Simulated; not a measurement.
A nudged elastic band was laid between two geometries of CH₄BFSi (8 atoms, charge 0, multiplicity 1).

Method: RKS PBE0/def2-SVP.

```yaml
movable_images: 5
climbing_image: yes
spring: 5.0 eV/Å²
optimiser: lbfgs
start_path: through a guess of the saddle point
force_threshold: 0.03 eV/Å
iteration_limit: 60
end_points: relaxed
largest_step: 0.02 Å
```

Image 0:

```xyz
8
Properties=species:S:1:pos:R:3
C 0.149 1.127 -0.503
Si -0.779 -0.229 0.468
B 0.067 -1.926 0.236
F 0.160 -3.173 -0.024
H -0.464 2.041 -0.493
H 0.279 0.833 -1.556
H 1.132 1.364 -0.074
H -0.544 -0.038 1.946
```

Image 6:

```xyz
8
Properties=species:S:1:pos:R:3
C 0.218 1.126 -0.483
Si 0.377 -0.264 0.815
B -0.293 -1.916 0.127
F -0.300 -3.161 -0.157
H -0.825 1.406 -0.687
H 0.703 0.835 -1.427
H 0.748 2.013 -0.103
H -0.629 -0.038 1.916
```

Task: Which bonds break or form, and what moves?

Result: No bond is made or broken. The dihedral H6–C1–Si2–B3 goes from 53 to -54°. The two ends are copies of one structure, up to a mirror image or an exchange of like atoms.

Task: What energy profile does the band end with?

Result: The run ended unconverged. The highest image is number 4 of 0 to 6, 0.196 eV above the ends, which have the same energy within 2 meV. The band didn't meet its force threshold, so its energies are provisional: the largest band force was still 0.11 eV/Å, and over the last iterations the top stayed at 0.20 eV.

```tsv
image	path coordinate (Å)	energy (eV)	dihedral H6–C1–Si2–B3 (°)
0	0.00	0.000	53
1	0.25	0.011	47
2	0.51	0.043	37
3	0.79	0.117	24
4	1.08	0.196	6
5	1.66	0.042	-31
6	2.24	0.000	-54
```

The run took 9.8 min on 1 thread of Arm Neoverse V2, with other jobs on the host, peak memory 0.15 GiB.
